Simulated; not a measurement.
Values are calculated unless marked as measured or tabulated.
Rf I, configuration [Rn] 5f14 6d1 7s2 7p1 (not the ground configuration). Level of theory: scalar-relativistic Kohn-Sham, PBE, spin-polarised, spherical densities, point nucleus; open shells are filled with parallel spins first (spin-orbit coupling, left out, can overturn this in heavy ions) (a radial shooting solver on a logarithmic mesh with Libxc functionals).

Radial electron density D(r) = 4 pi r^2 rho(r):

r (bohr)  D(r) (e/bohr)    spin D(r)
0.001829          81.80   -0.0000961
0.002146          94.00    -0.000105
0.002538          107.4    -0.000112
0.003003          120.8    -0.000114
0.003524          132.9    -0.000109
0.004168          144.0   -0.0000916
0.004931          152.4   -0.0000575
0.005787          157.0  -0.00000405
0.006845          157.6    0.0000799
0.008097          154.0     0.000198
0.009579          147.2     0.000356
0.01124           140.1     0.000546
0.0133            135.2     0.000791
0.01573           136.8      0.00109
0.01846           146.7      0.00144
0.02184           165.7      0.00192
0.02583           188.6      0.00263
0.03031           206.5      0.00371
0.03586           212.5      0.00555
0.04242           202.4      0.00841
0.05018           182.7       0.0123
0.05888           169.2       0.0163
0.06965           173.0       0.0191
0.0824            193.1       0.0176
0.09669           208.7       0.0106
0.1144            200.4    -0.000484
0.1353            168.5     -0.00733
0.1588            141.6     -0.00175
0.1878            140.5       0.0159
0.2222            156.0       0.0296
0.2628            153.8       0.0226
0.3084            122.7      0.00400
0.3649            82.27      0.00322
0.4316            61.07       0.0358
0.5065            59.13       0.0651
0.5992            58.68       0.0475
0.7088            50.25     -0.00795
0.8318            38.50      -0.0277
0.9839            27.83       0.0422
1.164             19.83        0.188
1.377             13.37        0.340
1.616             8.379        0.434
1.911             4.746        0.469
2.261             2.738        0.468
2.653             1.830        0.461
3.139             1.333        0.448
3.713            0.9567        0.409
4.357            0.6351        0.336
5.154            0.3638        0.236
6.097            0.1831        0.141
7.212           0.08164       0.0716
8.464           0.03345       0.0316
10.01           0.01095       0.0107
11.84          0.002760      0.00274
13.9          0.0005490     0.000548

D(r) has 5 maxima, at r = 0.00642, 0.0350, 0.101, 0.239, 0.549 bohr, and minima at 0.0141, 0.0623, 0.173, 0.479 bohr, inside which lie 1.81, 10.66, 30.29, 63.31 electrons.

The run behind this needed 0.42 s (wall time) on one thread (processor not recorded).
